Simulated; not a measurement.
Q: All-electron atom: Pu46+ in [Kr] 4d10 4f2. Calculated with a radial shooting solver on a logarithmic mesh with Libxc functionals: scalar-relativistic Kohn-Sham, LB94 model potential, spin-polarised, spherical densities, finite nucleus; open shells are filled with parallel spins first (spin-orbit coupling, left out, can overturn this in heavy ions); Fermi nuclear charge, rms radius 5.8948 fm. Some entries of the table are withheld. Estimate them.

| orbital | occ. | eigenvalue (Ry) | <1/r> (bohr^-1) |
|---|---|---|---|
| 1s down | 1 | -9161.447 | 127.6 |
| 1s up | 1 | -9161.447 | 127.6 |
| 2s down | 1 | -1854.084 | 30.10 |
| 2s up | 1 | -1854.074 | 30.10 |
| 2p down | 3 | -1557.074 | 24.87 |
| 2p up | 3 | -1557.066 | 24.87 |
| 3s up | 1 | -585.3967 | 11.13 |
| 3s down | 1 | -585.3726 | 11.14 |
| 3p up | 3 | -503.0260 | 9.681 |
| 3p down | 3 | -502.9835 | 9.685 |
| 3d up | 5 | -434.4141 | 8.955 |
| 3d down | 5 | -434.3911 | 8.957 |
| 4s up | 1 | -250.3418 | 5.148 |
| 4s down | 1 | -249.9811 | 5.145 |
| 4p up | 3 | -221.4955 | 4.580 |
| 4p down | 3 | -221.1596 | 4.576 |
| 4d up | 5 | -194.6765 | (1) |
| 4d down | 5 | -194.3455 | (2) |
| 4f up | 2 | (3) | 3.982 |
| 4f down | 0 | (4) | 3.983 |
| 5s up | 0 | -138.3664 | 2.855 |
| 5s down | 0 | -138.2218 | 2.853 |
| 5p up | 0 | -125.8831 | 2.609 |
| 5p down | 0 | -125.7512 | 2.607 |

A: 
(1) 4d up <1/r> (bohr^-1): 4.235
(2) 4d down <1/r> (bohr^-1): 4.232
(3) 4f up eigenvalue (Ry): -169.5656
(4) 4f down eigenvalue (Ry): -169.2473

The calculation behind this took 0.44 s of wall time on one thread (processor not recorded).
